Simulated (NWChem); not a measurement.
```json
[
 {"": "A", "SMILES": "[Sn]([F])([I])([F])[F]", "formula": "SnIF3", "geometry optimised at": "PBE0/def2-SVP"},
 {"": "B", "SMILES": "[GaH]([NH2])[F]", "formula": "GaNH3F", "geometry optimised at": "B3LYP/6-31G* (spherical d)"},
 {"": "C", "SMILES": "[CH3][Al]([OH])[N]=C=O", "formula": "C2H4AlNO2", "geometry optimised at": "PBE0/def2-SVP"},
 {"": "D", "SMILES": "FB[AsH2]", "formula": "BAsH3F", "geometry optimised at": "PBE0/def2-SVP"}
]
```

Question: Rank by dipole moment, lowest first, as NWChem gives it at BHandHLYP/def2-SVP; def2 core potentials past Kr. Flexible species stand in one conformer each, which need not be the lowest.

Answer: D (0.74 D), C (1.57 D), B (2.85 D), A (3.36 D)
